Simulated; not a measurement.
Fe IV, 23 electrons, occupied as [Ar] 3d5.

Calculated with a radial shooting solver on a logarithmic mesh with Libxc functionals: Dirac Kohn-Sham, OLYP, spin-unpolarised, spherical densities, finite nucleus; open shells are shared between the two j in proportion to 2j + 1; Fermi nuclear charge, rms radius 3.7377 fm.

Energy parts (hartree):
| part | energy |
|---|---|
| total | -1270.83190 |
| kinetic | 1288.59598 |
| electron-nucleus | -3010.03049 |
| Hartree | 505.79104 |
| exchange-correlation | -55.18843 |

Orbitals (lengths in bohr, moments of r in powers of bohr; r(90%) holds 90 % of the orbital's charge):
orbital  occ.  eigenvalue (hartree)      <r>  r(90%)       <r^4>
1s1/2       2             -258.5191  0.05846   0.104  0.00005436
2s1/2       2             -31.56689   0.2665   0.413     0.01231
2p1/2       2             -27.42068   0.2333   0.383    0.009151
2p3/2       4             -26.96191   0.2363   0.387    0.009556
3s1/2       2              -4.83482   0.8031    1.20      0.8846
3p1/2       2              -3.61400   0.8374    1.28       1.164
3p3/2       4              -3.55594   0.8459    1.30       1.212
3d3/2       2              -1.59776   0.9834    1.65       3.390
3d5/2       3              -1.59116   0.9870    1.66       3.439
4s1/2       0              -1.16266    2.314    3.35       53.29
4p1/2       0              -0.91541    2.625    3.80       88.31
4p3/2       0              -0.90946    2.641    3.82       90.35

The highest occupied level is 3d5/2 at -43.298 eV. The density falls to 0.001 e/bohr^3 at r = 2.75 bohr.

Timing: the calculation behind this took 0.08 s of wall time on one thread (processor not recorded).
